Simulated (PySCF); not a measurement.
Members of one family of related compounds. Method used: PySCF, TDDFT PBE0/def2-SVPD, vertical, gas phase, core orbitals frozen in the response, def2 core potentials past Kr. Geometries: PBE0-D3(BJ)/def2-SVP; one conformer of each isolated species. Triplets are in the Tamm–Dancoff approximation. Atoms past krypton carry core potentials; spin–orbit coupling is left out. Ions are computed without counter-ions or solvent.

Question: Rank by computed lowest singlet excitation energy, highest first.
A. [W(SMe)(CO)5]-, `C[S][W-](<-[C-]#[O+])(<-[C-]#[O+])(<-[C-]#[O+])(<-[C-]#[O+])<-[C-]#[O+]`
B. [W(vinyl)(CO)5]-, `C=[CH][W-](<-[C-]#[O+])(<-[C-]#[O+])(<-[C-]#[O+])(<-[C-]#[O+])<-[C-]#[O+]`
C. [W(SH)(CO)5]-, `[O+]#[C-]->[W-]([SH])(<-[C-]#[O+])(<-[C-]#[O+])(<-[C-]#[O+])<-[C-]#[O+]`
D. [W(CN)(CO)5]-, `N#[C][W-](<-[C-]#[O+])(<-[C-]#[O+])(<-[C-]#[O+])(<-[C-]#[O+])<-[C-]#[O+]`
E. [W(CHO)(CO)5]-, `O=[CH][W-](<-[C-]#[O+])(<-[C-]#[O+])(<-[C-]#[O+])(<-[C-]#[O+])<-[C-]#[O+]`

Answer: D (3.24 eV), B (3.08 eV), E (2.87 eV), C (2.53 eV), A (2.35 eV).

```json
{"SMILES": "N#[C][W-](<-[C-]#[O+])(<-[C-]#[O+])(<-[C-]#[O+])(<-[C-]#[O+])<-[C-]#[O+]", "S1 (eV)": "3.24", "first f ≥ 0.01 (nm)": "–", "f (S1)": "0.000", "gap (eV)": "4.59", "T1 (eV)": "2.94", "HOMO (eV)": "-2.72", "S1 mainly": "H-1/H→L+1/L+2 (≥76%)"}
{"SMILES": "C=[CH][W-](<-[C-]#[O+])(<-[C-]#[O+])(<-[C-]#[O+])(<-[C-]#[O+])<-[C-]#[O+]", "S1 (eV)": "3.08", "first f ≥ 0.01 (nm)": "–", "f (S1)": "0.000", "gap (eV)": "4.38", "T1 (eV)": "2.80", "HOMO (eV)": "-2.07", "S1 mainly": "H→L+2 (73%)"}
{"SMILES": "O=[CH][W-](<-[C-]#[O+])(<-[C-]#[O+])(<-[C-]#[O+])(<-[C-]#[O+])<-[C-]#[O+]", "S1 (eV)": "2.87", "first f ≥ 0.01 (nm)": "392", "f (S1)": "0.000", "gap (eV)": "4.07", "T1 (eV)": "2.41", "HOMO (eV)": "-1.92", "S1 mainly": "H→L+1 (78%)"}
{"SMILES": "[O+]#[C-]->[W-]([SH])(<-[C-]#[O+])(<-[C-]#[O+])(<-[C-]#[O+])<-[C-]#[O+]", "S1 (eV)": "2.53", "first f ≥ 0.01 (nm)": "–", "f (S1)": "0.002", "gap (eV)": "3.69", "T1 (eV)": "2.24", "HOMO (eV)": "-1.84", "S1 mainly": "H→L (97%)"}
{"SMILES": "C[S][W-](<-[C-]#[O+])(<-[C-]#[O+])(<-[C-]#[O+])(<-[C-]#[O+])<-[C-]#[O+]", "S1 (eV)": "2.35", "first f ≥ 0.01 (nm)": "378", "f (S1)": "0.002", "gap (eV)": "3.49", "T1 (eV)": "2.08", "HOMO (eV)": "-1.60", "S1 mainly": "H→L (98%)"}
```

H and L stand for HOMO and LUMO; a dash means that no computed state gives the value. A slash joins orbitals within 0.01 eV of each other, whose weights are summed (≥ marks a lower bound).

Run times: 5 timed runs behind this (TDDFT PBE0/def2-SVPD; inputs of 13 to 16 atoms) took 75 s to 5.4 min of wall time each (median 3.3 min), on one thread of various AMD EPYC, Arm Neoverse and Intel Xeon processors. The hosts were shared with other jobs.
